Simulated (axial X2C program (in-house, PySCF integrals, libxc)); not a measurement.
Which molecule has these constants?

Calculated with an in-house relativistic program for diatomic molecules, spin-free (one-electron X2C) or two-component (2c: spin–orbit coupling with atomic mean-field Coulomb and Gaunt terms, which also bring small scalar terms), in Dyall basis sets with cores contracted in-house; open shells are unrestricted.

A two-component PBE0 calculation in a Dyall 3-zeta basis gave Re = 1.455 Å, ωe = 1997.3 cm⁻¹, dipole magnitude 2.43 D, Ω = 5/2.

**Question.** Which molecule is it?
A. NiH
B. DsH
C. PdH

**Answer.** A. The others have DsH 1.553 Å and 2575.5 cm⁻¹ (Ω = 5/2); PdH 1.534 Å and 2014.5 cm⁻¹ (Ω = 1/2).

Each entry is the lowest single determinant of a limited PBE0 search at one distance. De goes to single-determinant-based atoms at the same level (for ions the charge split of lowest energy) and is withheld (n/a) where an atom does not fit its ground term or J level. Main or longest-lived isotopes. One determinant is a doubtful description, or other states lie close, for NiH; these need not be ground states, and all values refer to the states named. The functionals have no current term, which raises determinants with orbital currents.

Run times: 3 timed runs behind this (inputs of 2 atoms) took 4.7 to 13 s of wall time each, on one thread of Intel Xeon Platinum 8581C (Emerald Rapids) or Intel Xeon at 2.3 GHz (where recorded). Some hosts were shared with other jobs, which can slow a run.
